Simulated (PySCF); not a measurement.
C₆H₁₀OSi.
Numbering: `[CH3:1][CH2:2][c:3]1[cH:4][o:5][c:6]([SiH3:7])[cH:8]1` (hydrogens: H9, H10, H11 on C1; H12, H13 on C2; H14 on C4; H15, H16, H17 on Si7; H18 on C8)

Structure used (GFN2-xTB), in Å, numbered top down from 1:
```
atom  x, y, z in Å
C1    -2.606   -0.598   -0.981
C2    -2.060   -0.145    0.373
C3    -0.629    0.265    0.265
C4    -0.136    1.511    0.003
O5     1.204    1.501   -0.045
C6     1.614    0.228    0.184
Si7    3.457   -0.092    0.218
C8     0.515   -0.565    0.375
H9    -2.541    0.212   -1.704
H10   -3.647   -0.900   -0.890
H11   -2.031   -1.441   -1.359
H12   -2.146   -0.964    1.091
H13   -2.652    0.696    0.739
H14   -0.629    2.450   -0.155
H15    3.645   -1.519    0.483
H16    4.066    0.711    1.280
H17    4.044    0.276   -1.072
H18    0.524   -1.618    0.576
```

The closed-shell SCF was solved with PySCF and density fitting under several settings on one GFN2-xTB geometry (grid level 2 and gas phase unless stated).

| settings | basis functions | SCF cycles | E (Eh) | HOMO (eV) | LUMO (eV) | dipole (D) |
| --- | --- | --- | --- | --- | --- | --- |
| PBE0/pcSseg-1 | 193 | 14 | -598.8144 | -6.52 | -0.11 | 1.26 |
| CAM-B3LYP/def2-SVPD | 247 | 13 | -598.8888 | -7.77 | 0.88 | 1.31 |

Problem. Estimate the rows for these settings: (1) OPBE/6-31++G**, IEF-PCM benzene; (2) wB97X-D/pcSseg-1.

Solution. 
```csv
settings,basis functions,SCF cycles,E (Eh),HOMO (eV),LUMO (eV),dipole (D)
"OPBE/6-31++G**, IEF-PCM benzene",208,16,-599.1737,-5.41,-0.92,1.49
wB97X-D/pcSseg-1,193,13,-599.1919,-8.30,1.64,1.25
```

Problem. Over all rows, what range does the HOMO–LUMO gap span?

Solution. From 4.49 eV (OPBE/6-31++G**, IEF-PCM benzene) to 9.94 eV (wB97X-D/pcSseg-1). The functional of the narrowest has no exact exchange, that of the widest range-separated exact exchange.

Problem. And the dipole moment?

Solution. From 1.25 D (wB97X-D/pcSseg-1) to 1.49 D (OPBE/6-31++G**, IEF-PCM benzene); the largest is 1.19 times the smallest, and the median is 1.29 D.

wB97X-D ran without the empirical dispersion term, which would shift the total energy alone. Cycle counts include a coarse-grid stage where the run had one. All basis functions are spherical, in the Pople sets too. The species at its GFN2-xTB geometry (one conformer only).

Wall-clock times with 18 atoms in the input: PBE0/pcSseg-1 NMR shielding, 30 s; OPBE/6-31++G** indirect spin-spin coupling, 50 s; wB97X-D/pcSseg-1 NMR shielding, 60 s; TDDFT CAM-B3LYP/def2-SVPD, 79 s. They ran on one thread of Arm Neoverse N1 or Arm Neoverse V2. This isn't a like-for-like benchmark. The hosts were shared, so the times are rough.
